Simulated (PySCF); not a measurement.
H2N, charge -1, singlet, at the geometry optimised at the base level (a state made from the parent by changing its charge) (in this run its highest filled SCF level lies above zero, so its values depend strongly on the basis, on diffuse functions most of all); B3LYP/6-31G*, frequencies (PySCF).

Here is a job for PySCF.
```python
from pyscf import gto, scf, dft
from pyscf.hessian import thermo

mol = gto.Mole()
mol.atom = '''
    N     0.006462    0.149949    0.033900
    H    -0.812263   -0.488787   -0.127514
    H     0.767029   -0.560853   -0.109789
'''
mol.basis = '6-31g*'
mol.charge = -1
mol.spin = 0
mol.verbose = 3
mol.build()

mf = dft.RKS(mol)
mf.xc = 'b3lyp'
mf.grids.level = 1
mf.kernel()
hess = mf.Hessian().kernel()
freq = thermo.harmonic_analysis(mf.mol, hess)
print('frequencies / cm-1', freq['freq_wavenumber'].round(1))
th = thermo.thermo(mf, freq['freq_au'], 298.15, 101325)
thermo.dump_thermo(mf.mol, th)
```

Output, abridged:

```
converged SCF energy = -55.8378339677059
frequencies / cm-1 [1623.4 3033.  3098.9]
temperature 298.1500 [K]
pressure 101325.00 [Pa]
Rotational constants [GHz] 598.13538 401.14726 240.11261
Symmetry number 2
Zero-point energy (ZPE) 0.01767 [Eh]   46386.855 [J/mol]
                           tot       elec      trans        rot        vib
Entropy [J/mol/K]       189.484      0.000    143.343     46.112      0.029
Cv [J/mol/K]             25.147      0.000     12.472     12.472      0.204
Cp [J/mol/K]             33.461      0.000     20.786     12.472      0.204
Internal energy [J/mol]                      3718.434   3718.434  46394.578
Internal energy [Eh]   -55.81733  -55.83783
Enthalpy [J/mol]                             6197.391   3718.434  46394.578
Enthalpy [Eh]          -55.81639
Gibbs free energy [J/mol]                  -36540.207 -10029.989  46385.871
Gibbs free energy [Eh] -55.83790
```
